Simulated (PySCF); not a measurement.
Radial density of Cm⁷⁰⁺ (curium, charge +70)

UHF, [Ar] 3d8, high-spin 3F determinant. Calculation: PySCF 2.14, in an uncontracted even-tempered set (17 s from 23 bohr⁻², ratio 2.5; 13 p from 30 bohr⁻², ratio 2.5; 7 d from 30 bohr⁻², ratio 2.5; 4 f from 110 bohr⁻², ratio 2.7; 3 g from 170 bohr⁻², ratio 2.7); the spin-free X2C one-electron Hamiltonian (Gaussian nucleus).

```csv
r (bohr),4πr²ρ (e/bohr),4πr²(ρα − ρβ)
0.0112,132.5,0.0092
0.0189,122.7,0.1297
0.0317,172.9,1.1662
0.0534,155.7,6.4442
0.0898,128.6,16.3454
0.151,109.4,11.4995
0.254,9.314,0.9425
0.427,0.03518,0.0043
```

Densities and radii are taken from the X2C orbitals without a picture-change correction, which distorts them close to the nucleus.

Spin-orbit coupling is strong in this species (close to jj coupling), so the high-spin LS determinant is a model state, not a physical level.
